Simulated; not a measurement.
Dispersion coefficients C6 (hartree bohr^6) between ground-configuration atoms and ions, from the Casimir-Polder integral (3/pi) of alpha_A(iw) alpha_B(iw). All-electron calculation, non-relativistic Kohn-Sham, LDA (Slater exchange, Perdew-Wang correlation), spin-polarised, spherical densities, point nucleus; open shells are filled with parallel spins first (spin-orbit coupling, left out, can overturn this in heavy ions). Program: a radial shooting solver on a logarithmic mesh with Libxc functionals. Response by self-consistent Sternheimer equations with the Hartree and adiabatic LDA kernel. For heavy and open-shell atoms this level of theory can miss by tens of per cent.

C6,Fr,At,Ho,O,No,K2+,Si2+,Lr
Fr,9033,,,,,,,
At,1550,524.5,,,,,,
Ho,4775,1045,2832,,,,,
O,246.0,94.87,169.9,18.13,,,,
No,5359,1151,3151,187.2,3510,,,
K2+,180.3,77.24,126.7,15.47,139.8,13.72,,
Si2+,420.7,141.2,284.1,25.26,312.8,20.32,38.15,
Lr,5205,1187,3131,194.5,3480,145.9,322.7,3472

Static polarisabilities (bohr^3): Fr ([Rn] 7s1) 479.1, At ([Hg] 6p5) 41.66, Ho ([Xe] 4f11 6s2) 181.3, O ([He] 2s2 2p4) 5.995, No ([Rn] 5f14 7s2) 207.8, K2+ ([Ne] 3s2 3p5) 4.012, Si2+ ([Ne] 3s2) 11.31, Lr ([Rn] 5f14 7s2 7p1) 191.7. The combination rule 2 Ca Cb / ((alpha_b/alpha_a) Ca + (alpha_a/alpha_b) Cb) gives 3481 for Lr-No, against 3480 from the integral.

Time and hardware: 8 timed runs behind this needed 0.23 to 4.1 s of wall time each (median 1.5 s), on one thread (processor not recorded).
